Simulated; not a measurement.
Frontier orbitals of `[CH3][Ga-]([CH3])([NH3+])[OH]`.

Z-matrix (Å, degrees):
```
C
Ga 1 1.977
H 1 1.094 2 112.1
H 1 1.093 2 110.7 3 119.8
H 1 1.093 2 110.8 3 -121.4
C 2 1.983 1 125.3 3 -52.9
N 2 2.159 1 101.7 3 64.0
O 2 1.848 1 113.1 3 156.4
H 6 1.093 2 110.8 1 -71.0
H 6 1.094 2 111.7 1 169.4
H 6 1.094 2 111.6 1 48.3
H 7 1.013 2 116.2 1 -132.4
H 7 1.017 2 96.7 1 112.6
H 7 1.013 2 115.9 1 -2.6
H 8 0.957 2 114.0 1 136.1
```

Total charge 0; spin multiplicity 1. Correlated methods include outer-core shells of Ga, which these sets cover unevenly. Scalar relativity is left out up to krypton. Geometry: relaxed with PBE0-D4/def2-TZVP. It is one conformer, not always the lowest. Basis def2-TZVPP, the Gaussian-basis code of the program.

Orbital energies of one run (eV). Highest occupied ones, from the top: -5.82, -6.37, -6.73, -7.98, -9.25, -9.28, -9.43, -9.54, -9.89, -11.32, -13.59, -13.62, -17.02, -17.25. Empty: -0.46, 0.62, 1.25, 1.39, 2.07, 2.23.

Which functional gave them?
A. B3LYP
B. revPBE
C. ωB97M-V
D. B97M-V

D. HOMO energies: B97M-V -5.82, revPBE -5.38, ωB97M-V -9.09, B3LYP -6.60 eV.

B3LYP here is the variant with VWN-RPA as its local correlation; programs differ in this.

Wall times of runs on this molecule (15 atoms): PBE0-D4/def2-TZVPP single point, 4.9 s; B97M-V/def2-TZVPP single point, 11 s; wB97M-V/def2-TZVPP single point, 16 s; PBE0-D4/def2-TZVP relaxation, 2.2 min; PBE0-D4/def2-TZVP vibrational analysis, 5.7 min. They ran on 4 threads of Intel Xeon Platinum 8259CL. The hosts were shared with other jobs. The program was a development build.
